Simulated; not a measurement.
Values are calculated unless marked as measured or tabulated.
Species: Cf39+. Configuration: [Kr] 4d10 4f13 (the NIST ground configuration). Code: a radial shooting solver on a logarithmic mesh with Libxc functionals. Model: Dirac Kohn-Sham, BLYP, spin-unpolarised, spherical densities, finite nucleus; open shells are shared between the two j in proportion to 2j + 1; Fermi nuclear charge, rms radius 5.84 fm (estimated from 0.836 A^(1/3) + 0.57 fm).

Unscreened Slater integrals over Kohn-Sham orbitals (hartree). Large and small components are both included.

| integral | value |
|---|---|
| F0(4f7/2,4f7/2) | 3.0097 |
| F2(4f7/2,4f7/2) | 1.5892 |
| F4(4f7/2,4f7/2) | 1.0356 |
| F6(4f7/2,4f7/2) | 0.75718 |
| F0(4f7/2,4f5/2) | 3.0320 |
| F2(4f7/2,4f5/2) | 1.5976 |
| F4(4f7/2,4f5/2) | 1.0403 |
| G2(4f7/2,4f5/2) | 1.5786 |
| G4(4f7/2,4f5/2) | 1.0285 |
| G6(4f7/2,4f5/2) | 0.75194 |
| F0(4f7/2,4d5/2) | 2.8865 |
| F2(4f7/2,4d5/2) | 1.4372 |
| F4(4f7/2,4d5/2) | 0.93236 |
| G1(4f7/2,4d5/2) | 1.5022 |
| G3(4f7/2,4d5/2) | 1.0249 |
| G5(4f7/2,4d5/2) | 0.74942 |
| F0(4f7/2,4d3/2) | 2.9360 |
| F2(4f7/2,4d3/2) | 1.4700 |
| G3(4f7/2,4d3/2) | 1.0585 |
| G5(4f7/2,4d3/2) | 0.77126 |
| F0(4f5/2,4f5/2) | 3.0550 |
| F2(4f5/2,4f5/2) | 1.6069 |
| F4(4f5/2,4f5/2) | 1.0457 |
| F0(4f5/2,4d5/2) | 2.9055 |
| F2(4f5/2,4d5/2) | 1.4375 |
| F4(4f5/2,4d5/2) | 0.92956 |
| G1(4f5/2,4d5/2) | 1.4838 |
| G3(4f5/2,4d5/2) | 1.0130 |
| G5(4f5/2,4d5/2) | 0.74084 |
| F0(4f5/2,4d3/2) | 2.9562 |
| F2(4f5/2,4d3/2) | 1.4717 |
| G1(4f5/2,4d3/2) | 1.5666 |
| G3(4f5/2,4d3/2) | 1.0608 |
| F0(4d5/2,4d5/2) | 2.8219 |
| F2(4d5/2,4d5/2) | 1.4376 |
| F4(4d5/2,4d5/2) | 0.97447 |
| F0(4d5/2,4d3/2) | 2.8657 |
| F2(4d5/2,4d3/2) | 1.4544 |
| G2(4d5/2,4d3/2) | 1.4412 |
| G4(4d5/2,4d3/2) | 0.97737 |
| F0(4d3/2,4d3/2) | 2.9126 |
| F2(4d3/2,4d3/2) | 1.4762 |

The run behind this took 0.15 s of wall time on one thread (processor not recorded).
